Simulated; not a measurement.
Basis-set extrapolation for CH₅B₂ClOSi (PBE0-D4/def2-TZVP geometry, frozen core, the Gaussian-basis code of the program). Multiplicity 1, RHF reference.

```json
{"": "HF", "def2-TZVPP": "-913.509403", "def2-QZVPP": "-913.538537"}
{"": "MP2 correlation", "def2-TZVPP": "-0.930666", "def2-QZVPP": "-1.000768"}
{"": "CCSD(T) correlation", "def2-TZVPP": "-1.022763", "def2-QZVPP": "not run"}
```

Energies in hartree. Use E(X) = E(∞) + A·exp(−7.88·√X) for Hartree–Fock and E(X) = E(∞) + B·X^(−2.97) for correlation, with X = 3 and 4, and add CCSD(T) minus MP2 of the smaller set to the MP2 limit.

Task: What is the CCSD(T) energy at the basis-set limit?

Result: HF limit: -913.538537 + (-0.029134) × 0.13774 = -913.54255. MP2 limit: -1.000768 + (-0.070102) × 0.74074 = -1.05270. Higher-order term: -1.022763 − (-0.930666) = -0.09210. Total: -914.68735 hartree, 97.4 kcal/mol below CCSD(T)/def2-TZVPP.

Wall times of runs on this molecule (11 atoms): PBE0-D4/def2-TZVPP single point, 4 s; CCSD(T)/def2-TZVPP single point, 3.7 min. They ran on 4 threads of Arm Neoverse V1. The hosts were shared, and the program was a development build.
